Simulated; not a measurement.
Reactions of `CCCCF`.

Program: an electronic-structure code. Geometries: PBE0-D4/def2-TZVP. ΔE: electronic, gas phase. CCSD(T)/CBS is the MP2 limit (def2-TZVPP, def2-QZVPP) plus CCSD(T) − MP2 in def2-TZVPP, frozen cores. This one scheme is used for every species. Double bonds are as drawn, so ΔE can hold a change between cis and trans. DFT in def2-TZVPP. Elements past krypton have def2 core potentials. For In outer-core shells are correlated without core-valence functions, which leaves a few kJ/mol of doubt a bond. One conformer a species, not always the lowest.

| reaction | CCSD(T)/CBS(def2) (kcal/mol) |
| --- | --- |
| `CCCCF` + `CCO` → `CCCC(C)O` + `CF` | 0.1 |
| `CCCCF` + HCl → `FCCCCl` + CH₄ | 2.1 |
| `CCCCF` + `[OH][In]([OH])[SH]` → `C[O][In]([OH])[SH]` + `CCCF` | 15.3 |
| `CCCCF` + `CCC` → `CCCC(C)C` + `CF` | 2.8 |
| `CCCCF` + `OB(O)[SiH3]` → `OB([SiH3])OCF` + `CCC` | ? |
| `CCCCF` + CH₃OH → `COCCF` + `CC` | ? |
| `CCCCF` + NH₃ → `CCCCN` + H–F | ? |
| `CCCCF` + `F/C=[CH]/[AlH2]` → `C/[C]([AlH2])=C\F` + `CCCF` | 0.0 |
| `CCCCF` + `S[SiH2]Cl` → `FCS[SiH2]Cl` + `CCC` | 5.0 |
| `CCCCF` + `CCCCN` → `CCCCNCCCC` + H–F | -4.7 |

Fill in the missing values. (Estimate.)

The program gave: `CCCCF` + `OB(O)[SiH3]` → `OB([SiH3])OCF` + `CCC`: +5.8 kcal/mol; `CCCCF` + CH₃OH → `COCCF` + `CC`: +9.1 kcal/mol; `CCCCF` + NH₃ → `CCCCN` + H–F: -0.8 kcal/mol.

Largest T1 diagnostic: 0.016, for `[OH][In]([OH])[SH]`.

Wall times of runs on species here (2 to 28 atoms): PBE0-D4/def2-TZVPP single point (25 runs), 0.15 to 12 s each on 2 to 4 threads, plus one NVIDIA H100 GPU for 3 of the runs; PBE0-D4/def2-TZVP vibrational analysis (16 runs), 1.2 s to 3.5 min each on 2 to 4 threads. They ran on various AMD EPYC, Arm Neoverse and Intel Xeon processors (where recorded). Some hosts and some GPUs were shared, so the times are rough. The program was a development build.
